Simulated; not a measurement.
**Nudged elastic band run: AlF2H3Si**

input.yaml

```yaml
crystal:
  periodic: [false, false, false]
  atoms:
    - { symbol: F, position_ang: [-0.238007, -1.494946, 1.616537] }
    - { symbol: Si, position_ang: [0.552394, -0.66005, 0.398995] }
    - { symbol: F, position_ang: [1.03131, -1.869101, -0.651739] }
    - { symbol: Al, position_ang: [-0.760504, 1.015677, -0.579599] }
    - { symbol: H, position_ang: [1.80293, -0.141412, 1.009884] }
    - { symbol: H, position_ang: [-1.204593, 2.212602, 0.239459] }
    - { symbol: H, position_ang: [-1.183539, 0.93723, -2.033539] }
basis:
  gaussian: { orbitals: STO-3G }
hamiltonian:
  xc: blyp
  dispersion: d4
neb:
  order_check: false
  images: 7
  f_tol: 0.05
  max_iterations: 60
  final_atoms:
    - { symbol: F, position_ang: [-0.84707411, -1.99152407, 1.430092] }
    - { symbol: Si, position_ang: [0.0845017, -1.10065051, 0.40186262] }
    - { symbol: F, position_ang: [1.06416158, -2.32960901, -0.0953595] }
    - { symbol: Al, position_ang: [-0.06367399, 1.21775061, -0.37327412] }
    - { symbol: H, position_ang: [1.41352115, 1.55903912, -0.35582083] }
    - { symbol: H, position_ang: [-0.96362981, 1.78294228, 0.70593632] }
    - { symbol: H, position_ang: [-0.68781551, 0.86205157, -1.71343848] }
  initial_path:
    images:
      - { positions_ang: [[-0.238007, -1.494946, 1.616537], [0.552394, -0.66005, 0.398995], [1.03131, -1.869101, -0.651739], [-0.760504, 1.015677, -0.579599], [1.80293, -0.141412, 1.009884], [-1.204593, 2.212602, 0.239459], [-1.183539, 0.93723, -2.033539]] }
      - { positions_ang: [[-0.28550697, -1.56050105, 1.59422104], [0.5775737, -0.73140232, 0.45866138], [1.01379207, -1.92059921, -0.60793821], [-0.69390302, 0.99925984, -0.53915673], [1.65169858, 0.0788711, 0.81204977], [-1.1586413, 2.19315269, 0.29098198], [-1.10502205, 0.94121895, -2.00882122]] }
      - { positions_ang: [[-0.33300695, -1.6260561, 1.57190509], [0.6027534, -0.80275464, 0.51832775], [0.99627413, -1.97209741, -0.56413743], [-0.62730203, 0.98284268, -0.49871447], [1.50046716, 0.2991542, 0.61421555], [-1.1126896, 2.17370339, 0.34250495], [-1.02650511, 0.94520789, -1.98410344]] }
      - { positions_ang: [[-0.38050692, -1.69161115, 1.54958913], [0.62793311, -0.87410696, 0.57799413], [0.9787562, -2.02359562, -0.52033664], [-0.56070105, 0.96642552, -0.4582722], [1.34923574, 0.5194373, 0.41638132], [-1.0667379, 2.15425408, 0.39402793], [-0.94798816, 0.94919684, -1.95938567]] }
      - { positions_ang: [[-0.42800689, -1.75716621, 1.52727317], [0.65311281, -0.94545928, 0.6376605], [0.96123826, -2.07509382, -0.47653585], [-0.49410007, 0.95000836, -0.41782993], [1.19800431, 0.7397204, 0.21854709], [-1.02078621, 2.13480477, 0.44555091], [-0.86947122, 0.95318578, -1.93466789]] }
      - { positions_ang: [[-0.5327737, -1.81575567, 1.50297788], [0.51096003, -0.98425709, 0.57871103], [0.98696909, -2.13872262, -0.38124176], [-0.38649355, 1.01694392, -0.40669098], [1.25188352, 0.94455008, 0.07495511], [-1.00649711, 2.04683915, 0.51064726], [-0.82405729, 0.93040223, -1.87936054]] }
      - { positions_ang: [[-0.6375405, -1.87434514, 1.47868258], [0.36880725, -1.0230549, 0.51976156], [1.01269992, -2.20235141, -0.28594767], [-0.27888703, 1.08387949, -0.39555203], [1.30576273, 1.14937976, -0.06863687], [-0.99220801, 1.95887353, 0.57574361], [-0.77864337, 0.90761868, -1.82405318]] }
      - { positions_ang: [[-0.7423073, -1.9329346, 1.45438729], [0.22665447, -1.06185271, 0.46081209], [1.03843075, -2.26598021, -0.19065358], [-0.17128051, 1.15081505, -0.38441308], [1.35964194, 1.35420944, -0.21222885], [-0.97791891, 1.8709079, 0.64083996], [-0.73322944, 0.88483513, -1.76874583]] }
      - { positions_ang: [[-0.84707411, -1.99152407, 1.430092], [0.0845017, -1.10065051, 0.40186262], [1.06416158, -2.32960901, -0.0953595], [-0.06367399, 1.21775061, -0.37327412], [1.41352115, 1.55903912, -0.35582083], [-0.96362981, 1.78294228, 0.70593632], [-0.68781551, 0.86205157, -1.71343848]] }
```

Launched with:

```bash
$ dft run input.yaml --threads 1 --pin off --max-ram 2048MiB --backend cpu --events-out ev --progress --plain --runs-dir out
```

Output, in part (warnings, iteration lines, the closing report on the highest movable image, with atoms numbered from 0):

```
NEB end point (image 0): max|allowed force component| = 7.813e-3 eV/Å (the criterion of neb.relax_end_points is 1.000e-2)
NEB end point (image 8): max|allowed force component| = 1.253e-2 eV/Å (the criterion of neb.relax_end_points is 1.000e-2)
NEB iter   1: max|band force component| = 4.615e0 eV/Å  barrier→ = 4.7245 eV  barrier← = 4.8281 eV  Δτ_max = 0.1983 Å  (334 SCF iters)
NEB iter   2: max|band force component| = 5.344e0 eV/Å  barrier→ = 3.4934 eV  barrier← = 3.5970 eV  Δτ_max = 0.1007 Å  (213 SCF iters)
NEB iter   3: max|band force component| = 3.987e0 eV/Å  barrier→ = 2.7616 eV  barrier← = 2.8652 eV  Δτ_max = 0.0990 Å  (179 SCF iters)
NEB iter   4: max|band force component| = 3.323e0 eV/Å  barrier→ = 2.4135 eV  barrier← = 2.5171 eV  Δτ_max = 0.1951 Å  (175 SCF iters)
NEB iter   5: max|band force component| = 2.173e0 eV/Å  barrier→ = 1.5310 eV  barrier← = 1.6346 eV  Δτ_max = 0.2000 Å  (182 SCF iters)
NEB iter   6: max|band force component| = 1.555e0 eV/Å  barrier→ = 1.5602 eV  barrier← = 1.6638 eV  Δτ_max = 0.0988 Å  (170 SCF iters)
NEB iter   7: max|band force component| = 1.878e0 eV/Å  barrier→ = 1.3114 eV  barrier← = 1.4150 eV  Δτ_max = 0.0503 Å  (165 SCF iters)
NEB iter   8: max|band force component| = 1.640e0 eV/Å  barrier→ = 1.1982 eV  barrier← = 1.3018 eV  Δτ_max = 0.0914 Å  (167 SCF iters)
NEB iter   9: max|band force component| = 1.646e0 eV/Å  barrier→ = 1.0966 eV  barrier← = 1.2002 eV  Δτ_max = 0.2000 Å  (167 SCF iters)
NEB iter  10: max|band force component| = 1.281e0 eV/Å  barrier→ = 1.0016 eV  barrier← = 1.1053 eV  Δτ_max = 0.1952 Å  (185 SCF iters)
NEB iter  11: max|band force component| = 7.520e-1 eV/Å  barrier→ = 0.6936 eV  barrier← = 0.7972 eV  Δτ_max = 0.1970 Å  (175 SCF iters)
NEB iter  12: max|band force component| = 7.981e-1 eV/Å  barrier→ = 0.6474 eV  barrier← = 0.7511 eV  Δτ_max = 0.1009 Å  (176 SCF iters)
NEB iter  13: max|band force component| = 4.510e-1 eV/Å  barrier→ = 0.6337 eV  barrier← = 0.7373 eV  CI = image 3  Δτ_max = 0.1988 Å  (169 SCF iters)
NEB iter  14: max|band force component| = 4.974e-1 eV/Å  barrier→ = 0.7786 eV  barrier← = 0.8822 eV  CI = image 3  Δτ_max = 0.0989 Å  (165 SCF iters)
NEB iter  15: max|band force component| = 2.718e-1 eV/Å  barrier→ = 0.7721 eV  barrier← = 0.8757 eV  CI = image 3  Δτ_max = 0.0605 Å  (161 SCF iters)
NEB iter  16: max|band force component| = 1.073e-1 eV/Å  barrier→ = 0.7759 eV  barrier← = 0.8796 eV  CI = image 3  Δτ_max = 0.0328 Å  (157 SCF iters)
NEB iter  17: max|band force component| = 9.311e-2 eV/Å  barrier→ = 0.7749 eV  barrier← = 0.8785 eV  CI = image 3  Δτ_max = 0.0182 Å  (155 SCF iters)
NEB iter  18: max|band force component| = 9.323e-2 eV/Å  barrier→ = 0.7742 eV  barrier← = 0.8779 eV  CI = image 3  Δτ_max = 0.0091 Å  (157 SCF iters)
NEB iter  19: max|band force component| = 5.125e-2 eV/Å  barrier→ = 0.7739 eV  barrier← = 0.8776 eV  CI = image 3  Δτ_max = 0.0091 Å  (141 SCF iters)
NEB iter  20: max|band force component| = 2.103e-2 eV/Å  barrier→ = 0.7738 eV  barrier← = 0.8775 eV  CI = image 3  Δτ_max = 0.0000 Å  (301 SCF iters)
Total energy: -19703.56621814 eV, -724.0927029598 hartree
Atom 0 at     0.175036    -1.437239     1.893816 Å, force    -0.004244     0.005001    -0.003258 eV/Å
Atom 1 at     0.089203    -0.948187     0.302970 Å, force     0.004499    -0.007545     0.008035 eV/Å
Atom 2 at     0.958686    -2.120605    -0.500617 Å, force     0.000398    -0.004698    -0.004596 eV/Å
Atom 3 at    -0.712285     0.958274    -0.508916 Å, force     0.009229     0.005222     0.002868 eV/Å
Atom 4 at     1.085617     0.343292     0.259297 Å, force    -0.004650     0.004680    -0.002964 eV/Å
Atom 5 at    -1.202734     1.958356     0.508692 Å, force    -0.002838    -0.001953     0.000059 eV/Å
Atom 6 at    -0.393532     1.246109    -1.955243 Å, force    -0.002393    -0.000707    -0.000144 eV/Å
Dipole moment:    -0.262607     0.003940    -0.086315 e Å
```

The run converged. A vibrational analysis at the climbing image gives one clearly imaginary mode, 484i cm⁻¹: a first-order saddle point. The orbitals stay closed-shell, which can raise the energy where a bond breaks towards radicals; this wasn't checked here. Limits of this set-up: minimal basis.

Final band (atoms are numbered from 1 in the order of the input):

| image | path coordinate (Å) | energy (kJ/mol) | Si2–H5 (Å) | Al4–H5 (Å) |
| --- | --- | --- | --- | --- |
| 0 | 0.00 | 0.0 | 1.49 | 3.23 |
| 1 | 0.74 | -0.1 | 1.49 | 3.22 |
| 2 | 1.47 | 26.0 | 1.49 | 2.74 |
| 3 | 2.21 | 74.7 | 1.63 | 2.05 |
| 4 | 2.79 | 13.7 | 2.14 | 1.60 |
| 5 | 3.37 | -6.4 | 2.61 | 1.54 |
| 6 | 3.95 | -10.0 | 2.92 | 1.52 |
| 7 | 4.52 | -9.9 | 3.01 | 1.52 |
| 8 | 5.10 | -10.0 | 3.07 | 1.52 |

Run time: 2.5 min on 1 thread of Arm Neoverse V2, with other jobs on the host, peak memory 0.09 GiB.
